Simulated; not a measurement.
Values are calculated unless marked as measured or tabulated.
Species: Ho6+. Configuration: [Kr] 4d9 4f8 5s2 5p6 (not the ground configuration). Level of theory: scalar-relativistic Kohn-Sham, PBE, spin-polarised, spherical densities, finite nucleus; open shells are filled with parallel spins first (spin-orbit coupling, left out, can overturn this in heavy ions); Fermi nuclear charge, rms radius 5.2022 fm (a radial shooting solver on a logarithmic mesh with Libxc functionals).

Unscreened Slater integrals over Kohn-Sham orbitals (eV). They are taken over the spin-up orbitals.

| integral | value |
|---|---|
| F0(5p,5p) | 18.806 |
| F2(5p,5p) | 10.234 |
| F0(5p,4f) | 22.740 |
| F2(5p,4f) | 7.6795 |
| G2(5p,4f) | 3.2966 |
| G4(5p,4f) | 2.7232 |
| F0(5p,5s) | 19.801 |
| G1(5p,5s) | 13.425 |
| F0(4f,4f) | 36.922 |
| F2(4f,4f) | 18.129 |
| F4(4f,4f) | 11.497 |
| F6(4f,4f) | 8.3072 |
| F0(4f,5s) | 24.883 |
| G3(4f,5s) | 3.9464 |
| F0(5s,5s) | 21.038 |

Derived for the open shells (J is the average intra-shell exchange parameter used in DFT+U). 4f: F4/F2 = 0.634, F6/F2 = 0.458, J = (286 F2 + 195 F4 + 250 F6)/6435 = 1.477 eV.

Run time: the calculation behind this took 0.19 s of wall time on one thread (processor not recorded).
